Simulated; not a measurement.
Am III, configuration [Rn] 5f7.

Calculated with a radial shooting solver on a logarithmic mesh with Libxc functionals: Dirac Kohn-Sham, exchange-only PBE, spin-unpolarised, spherical densities, finite nucleus; open shells fill j = l - 1/2 first; Fermi nuclear charge, rms radius 5.9048 fm.

Energy parts (Ry):
| part | energy |
|---|---|
| total | -60979.1790 |
| kinetic | 75917.0106 |
| electron-nucleus | -158455.8701 |
| Hartree | 22563.5212 |
| exchange | -1003.8406 |

Orbitals (lengths in bohr, moments of r in powers of bohr):
orbital  occ.  eigenvalue (Ry)      <r^2>      <r>
1s1/2       2        -9193.984  0.0002391  0.01302
2s1/2       2        -1739.022   0.003502  0.05380
2p1/2       2        -1680.929   0.002392  0.04333
2p3/2       4        -1350.605   0.003552  0.05398
3s1/2       2        -444.0612    0.02267   0.1402
3p1/2       2        -417.1071    0.02027   0.1314
3p3/2       4        -340.3588    0.02635   0.1505
3d3/2       4        -297.3447    0.01969   0.1295
3d5/2       6        -282.0530    0.02130   0.1351
4s1/2       2        -115.7817     0.1044   0.3039
4p1/2       2        -103.4179     0.1036   0.3015
4p3/2       4        -83.08459     0.1304   0.3388
4d3/2       4        -63.33153     0.1287   0.3342
4d5/2       6        -59.63073     0.1370   0.3452
4f5/2       6        -33.62803     0.1282   0.3314
4f7/2       8        -32.63709     0.1322   0.3367
5s1/2       2        -26.62705     0.4399   0.6272
5p1/2       2        -21.69245     0.4741   0.6496
5p3/2       4        -16.69468     0.5974   0.7295
5d3/2       4         -9.43948     0.7452   0.8098
5d5/2       6         -8.69627     0.7981   0.8380
6s1/2       2         -4.60116      2.167    1.392
6p1/2       2         -3.17508      2.736    1.559
6p3/2       4         -2.39898      3.725    1.817
5f5/2       6         -1.10971      2.207    1.326
5f7/2       1         -1.02524      2.402    1.378

The highest occupied level is 5f7/2 at -13.949 eV. The electron density at the nucleus is 7.882e+06 e/bohr^3. For comparison, the ionisation energy in NIST's Atomic Spectra Database is 21.7 eV (semi-empirical). In exact Kohn-Sham theory the highest level is minus the ionisation energy, but local and semilocal functionals leave it too shallow, through self-interaction and a potential that decays too fast; potentials with the right tail come closer. The density falls to 0.001 e/bohr^3 at r = 3.76 bohr. Summed over all electrons, <r^2> = 56.86 bohr^2, which gives a Langevin (diamagnetic) susceptibility term of -45 x 10^-6 cm^3/mol.

Beside tabulated values, note that spin-unpolarised runs miss the spin-polarisation part of the exchange energy of open shells.

Cost: the run behind this needed 0.2 s of wall time on one thread (processor not recorded).
